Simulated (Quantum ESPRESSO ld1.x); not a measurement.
Problem. These are the eigenvalues of the occupied orbitals of an atom or ion with whole-number occupations (eV). Method: scalar-relativistic Kohn-Sham, BLYP, spin-unpolarised, spherical densities, point nucleus; computed with ld1.x of Quantum ESPRESSO 7.5.

| orbital | eigenvalue |
|---|---|
| 1s | -146719 |
| 2s | -28477.7 |
| 2p | -22711.9 |
| 3s | -7405.21 |
| 3p | -5840.59 |
| 3d | -4690.78 |
| 4s | -1993.67 |
| 4p | -1485.62 |
| 4d | -1047.51 |
| 4f | -607.234 |
| 5s | -470.196 |
| 5p | -306.930 |
| 5d | -156.241 |
| 6s | -76.9284 |
| 6p | -40.0750 |
| 5f | -20.1599 |

Which element is it, and in what charge state? The configuration may be excited.

Solution. Z = 101, mendelevium, charge +2: Md2+ in [Rn] 5f13. The list shows which subshells hold electrons but not how many an open one holds; the 1s level, -5391.8 hartree, gives Z - s = 103.8 by -(Z - s)^2/2, which with screening and relativity narrows Z to a few neighbours, and the depths of the outer levels then fix element, charge and occupations together.

The calculation behind this took 0.82 s on one thread of Intel Xeon at 2.6 GHz. The host was shared, so the time is rough.
